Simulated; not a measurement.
An input meant for Ca2Si2⁺ (charge 1, doublet).

```yaml
crystal:
  periodic: [false, false, false]
  atoms:
    - {symbol: Ca, position_ang: [1.413498, 2.064664, -0.055962]}
    - {symbol: Ca, position_ang: [-1.413053, -2.064230, 0.078718]}
    - {symbol: Si, position_ang: [0.921899, -0.631821, -0.021656]}
    - {symbol: Si, position_ang: [-0.922344, 0.631376, -0.001100]}
basis:
  gaussian: {orbitals: cc-pVTZ, fitting: {mean_field: cc-pVTZ-jkfit}}
total_charge: 1
magnetization: {spin_polarized: true, initial_magnetization: 2}
hamiltonian: {xc: {name: PBE0}}
scf: {omitted_lower_state_checks: [starts]}
```

```sh
$ dft run in.yaml --threads 4 --pin off --events-out ev --progress --plain --max-ram 3916MiB
```

Output, abridged:

```
Error: a molecule whose nuclei and cores have a total charge of 68 cannot have a net charge of 1 together with 2 unpaired electrons
```

(1) What is wrong with this run?

Results:

(1) The number of unpaired electrons doesn't fit the electron count. The input was rejected before any iteration.

Timing: the run behind this (4 atoms in its input) lasted 0.05 s of wall time on 4 threads of Arm Neoverse V1. The host was shared, so the time is rough. The program was a development build.
